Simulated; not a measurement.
Reaction (formal exchange of groups at a Te–C bond): `FC1N=C1[TeH]` + GeH₄ → `[GeH3][TeH]` + `FC1C=N1`

Program: an electronic-structure code. Geometries: PBE0-D4/def2-TZVP. ΔE: electronic, gas phase. CBS: MP2 limit from def2 TZ/QZ plus the TZ coupled-cluster correction, frozen cores. DFT in def2-TZVPP. B3LYP here is the variant with VWN-RPA as its local correlation; programs differ in this. HSE06 is defined as in plane-wave codes. Elements past krypton have def2 core potentials. For Ge, Te outer-core shells are correlated without core-valence functions, which leaves a few kJ/mol of doubt a bond. Scalar relativity is left out up to krypton.

```tsv
level	ΔE (kJ/mol)	difference from CCSD(T)/CBS
LDA (SPW92)	-60.4	12.4
revPBE-D4	-57.9	14.9
BLYP-D4	-57.9	14.9
r2SCAN-D4	-65.2	7.6
B97M-V	-56.2	16.6
PBE0-D4	-72.4	0.4
B3LYP-D4	-67.1	5.7
r2SCANh-D4	-69.3	3.5
r2SCAN0-D4	-74.8	-2.0
HSE06-D4	-72.4	0.4
BHLYP-D4	-78.1	-5.3
ωB97X-V	-72.8	0.0
ωB97M-V	-74.7	-1.9
B2PLYP	-69.3	3.5
PBE-QIDH	-75.4	-2.6
PBE	-63.8	9.0
revPBE	-63.9	8.9
BLYP	-61.8	11.0
PBE0	-73.8	-1.0
B3LYP	-69.7	3.1
r2SCANh	-69.9	2.9
r2SCAN0	-75.4	-2.6
BHLYP	-78.5	-5.7
CAM-B3LYP	-70.7	2.1
LC-ωPBE	-74.2	-1.4
RPA@PBE/def2-TZVPP	-63.0	9.8
HF/def2-SVP	-94.7	-21.9
MP2/def2-SVP	-74.0	-1.2
CCSD/def2-SVP	-79.2	-6.4
CCSD(T)/def2-SVP	-74.6	-1.8
HF/def2-TZVPP	-88.8	-16.0
MP2/def2-TZVPP	-68.2	4.6
SCS-MP2/def2-TZVPP	-68.0	4.8
CCSD/def2-TZVPP	-72.8	0.0
CCSD(T)/def2-TZVPP	-68.3	4.5
HF/def2-QZVPP	-88.0	-15.2
MP2/def2-QZVPP	-70.5	2.3
HF/CBS(def2)	-87.9	-15.1
MP2/CBS(def2)	-72.7	0.1
CCSD/CBS(def2)	-77.3	-4.5
CCSD(T)/CBS	-72.8	0
```

Largest T1 diagnostic among the species: 0.013.

In def2-TZVPP, CCSD(T) changes the Hartree–Fock value by +20.5 kJ/mol (the triples alone add +4.5 kJ/mol) and MP2 changes it by +20.6 kJ/mol. From PBE to PBE0 (25 % exact exchange), in def2-TZVPP and without D4, ΔE moves by −10.0 kJ/mol. Leaving LDA and LC-ωPBE aside and taking each functional with its dispersion term where it has one, the values spread over 21.9 kJ/mol, from BHLYP-D4 to B97M-V. LDA lies +3.5 kJ/mol from PBE without D4.

CCSD(T)/CBS has its own doubt, a few kJ/mol and more with outer-core shells, so smaller differences from it don't rank the levels.

Wall times of runs on species here (5 to 7 atoms): revPBE-D4/def2-TZVPP single point (4 runs), 0.65 to 1.6 s each on 2 to 4 threads; PBE0-D4/def2-TZVPP single point (4 runs), 0.7 to 2.3 s each on 2 to 4 threads; HSE06-D4/def2-TZVPP single point, 2.4 s on 2 threads; r2SCAN0-D4/def2-TZVPP single point (4 runs), 1.4 to 4.1 s each on 2 to 4 threads; MP2/def2-QZVPP single point (3 runs), 8.5 to 14 s each on 2 to 4 threads; PBE0-D4/def2-TZVP vibrational analysis (4 runs), 17 to 85 s each on 2 to 4 threads. The processor was Arm Neoverse V1 (where recorded). Some hosts were shared with other jobs. The program was a development build.
